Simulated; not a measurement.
**Ligand exchange: C3H8O + C3H9AlS → C3H8S + C3H9AlO**

Species: C3H8O (1-propanol) `CCCO`, singlet; C3H9AlS `C[CH](C)[AlH][SH]`, singlet; C3H8S (1-propanethiol) `CCCS`, singlet; C3H9AlO `C[CH](C)[AlH][OH]`, singlet. The partners trade OH for SH: C–OH and Al–SH bonds give way to C–SH and Al–OH.

Shapes, held fixed at every level: PBE0-D4/def2-TZVP. Flexible molecules stand in one conformer, not always the lowest. Programs: an electronic-structure code. Electronic energies: no zero-point or thermal term.

| level | kind | ΔE (kJ/mol) | less CCSD(T)/CBS estimate | core time (sum over the molecules) |
| --- | --- | --- | --- | --- |
| PBE-D4/def2-TZVPP | GGA | -46.4 | +8.6 | 44 s |
| PBE0-D4/def2-TZVPP | global hybrid | -45.3 | +9.7 | 52 s |
| wB97X-V/def2-TZVPP | range-separated hybrid | -50.5 | +4.5 | 2.2 min |
| MP2/def2-TZVPP | perturbation theory | -60.1 | -5.1 | – |
| CCSD(T)/def2-TZVPP | coupled cluster or CI | -52.8 | +2.2 | 87 min |
| CCSD/def2-TZVPP | coupled cluster or CI | -52.6 | +2.4 | – |
| CCSD(T)/CBS estimate | coupled cluster or CI | -55.0 | 0.0 | 1.6 h |

The highest level, CCSD(T)/CBS estimate, gives ΔE = -55.0 kJ/mol; the levels span -60.1 to -45.3. The column of differences is taken from that level and isn't an error. No measured value is set beside it here. The CBS estimate extrapolates MP2 from def2-TZVPP and def2-QZVPP and adds CCSD(T) − MP2 in the triple-zeta set, cores frozen. Core time is wall time times threads, on shared x86 and Arm servers, and rough.

Run times: 20 of the runs behind this (inputs of 12 to 14 atoms) took 2 s to 15 min of wall time each (median 7.3 s), on 1 to 4 threads of various AMD EPYC, Arm Neoverse and Intel Xeon processors (where recorded). Some hosts were shared with other jobs. The program was a development build.
